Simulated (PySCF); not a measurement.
Predicted microwave data (wB97X-D/def2-SVPD in PySCF (dipole) on a GFN2-xTB geometry, gas phase) for one isomer of C5H9NOSi:

```
Rotational constants : A = 2867, B = 1142, C = 1051 MHz
Dipole components    : |μa| = 2.51 D, |μb| = 1.60 D, |μc| = 1.39 D
Inertial defect      : -137.94 u·Å²
κ                    : -0.90
```

Question: Which structure is it? (One computed conformer of each.)
A. `[CH3:1][n:2]1[cH:3][cH:4][cH:5][c:6]1[O:7][SiH3:8]` with C5–C6–O7–Si8 -1°
B. `[H]/[N:8]=[CH:7]/[CH2:6][CH2:5][O:4][SiH2:3][C:2]#[CH:1]` with C2–Si3–O4–C5 55°, Si3–O4–C5–C6 -167°, O4–C5–C6–C7 67°, C5–C6–C7–N8 129°
C. `[CH3:1][C:2](=[O:3])[SiH2:4][N:5]1[CH:6]=[CH:7][CH2:8]1` with C1–C2–Si4–N5 -170°, C2–Si4–N5–C6 -171°
D. `[CH2:1]=[C:2]1[CH2:3][NH:4][Si@H:5]1[C:6]([CH3:7])=[O:8]` with N4–Si5–C6–C7 32°, C1–C2–C3–N4 171°, C2–C3–N4–Si5 11°, C3–N4–Si5–C6 -126°, C1–C2–Si5–N4 -172°
E. `[CH3:1][C@:2]1([C:3]#[N:4])[CH2:5][CH2:6][SiH2:7][O:8]1` with C1–C2–C5–C6 -158°, C2–C5–C6–Si7 32°, C5–C6–Si7–O8 -18°, C6–Si7–O8–C2 -3°

Answer: D. It is C=C1CN[Si@H]1C(C)=O, an asymmetric top, point group C1. The candidates at the same level (rigid rotor, commonest isotopes):

```
               SMILES  A (MHz)  B (MHz)  C (MHz)  μa (D)  μb (D)  μc (D)  Δ (u·Å²)  point group           rotor
 [H]/N=C/CCO[SiH2]C#C     2745    832.2    698.0    1.63    0.20    0.09    -67.26           C1  asymmetric top
  CC(=O)[SiH2]N1C=CC1     4209     1031    856.7    0.83    1.98    0.67    -20.58           C1  asymmetric top
C[C@]1(C#N)CC[SiH2]O1     2568     1462     1358    2.39    2.53    2.09   -170.20           C1  asymmetric top
      Cn1cccc1O[SiH3]     3361     1224    911.6    0.33    1.45    0.02     -8.93            –  asymmetric top
  C=C1CN[Si@H]1C(C)=O     2867     1142     1051    2.51    1.60    1.39   -137.94           C1  asymmetric top
```

`C[C@]1(C#N)CC[SiH2]O1` has C 29 % too high; `CC(=O)[SiH2]N1C=CC1` has A 47 % too high; `Cn1cccc1O[SiH3]` has A 17 % too high; `[H]/N=C/CCO[SiH2]C#C` has C 34 % too low. No structure here is proved a minimum.

Run times: 5 timed runs behind this (TDDFT wB97X-D/def2-SVPD; inputs of 17 atoms) took 91 s to 2.5 min of wall time each (median 2 min), on one thread of Arm Neoverse N1 or Intel Xeon at 2.5 GHz. The hosts were shared with other jobs, which can slow a run.
